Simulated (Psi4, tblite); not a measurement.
Dimer Cl2CrO2 ··· H3N (SMILES [O]=[Cr](=[O])([Cl])[Cl] and N) at R = 2.76 Å between the centres of mass, closest contact 2.52 Å (lowest of the rigid-body minima from ten starts at GFN2-xTB). Geometry in Å and degrees:

```
Cr
O 1 1.5509
O 1 1.5509 2 109.22
Cl 1 2.1208 2 109.32 3 -119.51
Cl 1 2.1209 2 109.26 3 119.55
N 3 2.7428 1 79.09 2 -179.96
H 6 1.0136 3 130.27 1 80.04
H 6 1.0136 7 107.33 4 -109.09
H 6 1.0136 7 107.33 8 -115.10
```

- GFN2-xTB (tblite)
- PBE0/def2-TZVP, counterpoise-corrected (Psi4)
- PBE0-D3(BJ)/def2-TZVP, counterpoise-corrected (Psi4)
- PBE/def2-TZVP, counterpoise-corrected (Psi4)
- PBE-D3(BJ)/def2-TZVP, counterpoise-corrected (Psi4)
- wB97X-D/def2-TZVP, counterpoise-corrected (Psi4)

### Question
What interaction energy does each level give?

### Answer

```json
[
 {"method": "GFN2-xTB", "E_int / kJ/mol": "-53.72"},
 {"method": "PBE0-D3(BJ)/def2-TZVP", "E_int / kJ/mol": "-0.44"},
 {"method": "PBE-D3(BJ)/def2-TZVP", "E_int / kJ/mol": "0.27"},
 {"method": "wB97X-D/def2-TZVP", "E_int / kJ/mol": "6.07"},
 {"method": "PBE0/def2-TZVP", "E_int / kJ/mol": "8.75"},
 {"method": "PBE/def2-TZVP", "E_int / kJ/mol": "10.15"}
]
```
